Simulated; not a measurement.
Results of a calculation; reference values are marked as such.
P2+, configuration [He] 2s2 2p5 3s2 3p1 3d1 (not the ground configuration). Level of theory: non-relativistic Kohn-Sham, LDA (Slater exchange, Perdew-Wang correlation), spin-unpolarised, spherical densities, point nucleus (a radial shooting solver on a logarithmic mesh with Libxc functionals).

Normalised radial functions P(r) = r R(r), r in bohr:

r,3s
0.003343,0.0352
0.00383,0.0400
0.004352,0.0452
0.004987,0.0512
0.005667,0.0576
0.006493,0.0652
0.007439,0.0736
0.008455,0.0824
0.009687,0.0926
0.01101,0.1031
0.01261,0.1152
0.01445,0.1282
0.01642,0.1412
0.01882,0.1557
0.02139,0.1698
0.0245,0.1849
0.02807,0.1997
0.0319,0.2128
0.03655,0.2251
0.04154,0.2343
0.0476,0.2404
0.05453,0.2415
0.06198,0.2366
0.071,0.2236
0.0807,0.2026
0.09246,0.1697
0.1059,0.1247
0.1204,0.0710
0.1379,0.0025
0.1568,-0.0712
0.1796,-0.1562
0.2058,-0.2428
0.2339,-0.3196
0.2679,-0.3881
0.307,-0.4335
0.3489,-0.4467
0.3997,-0.4213
0.4543,-0.3556
0.5205,-0.2402
0.5963,-0.0820
0.6777,0.0963
0.7765,0.3016
0.8825,0.4914
1.011,0.6680
1.158,0.7981
1.317,0.8637
1.508,0.8660
1.714,0.8077
1.964,0.6950
2.25,0.5512
2.557,0.4096
2.93,0.2728
3.33,0.1694
3.815,0.0914
4.371,0.0434
4.968,0.0189
5.692,0.0067
6.469,0.0021
7.411,0.0005
8.491,0.0001
9.65,0.0000
11.06,0.0000
12.57,0.0000
14.4,0.0000

3s: eigenvalue -39.020 eV, 2 radial nodes at r = 0.139, 0.634 bohr, <r> = 1.62 bohr, 90 % of the charge inside 2.42 bohr.

Run time: the run behind this took 0.09 s on one thread (processor not recorded).
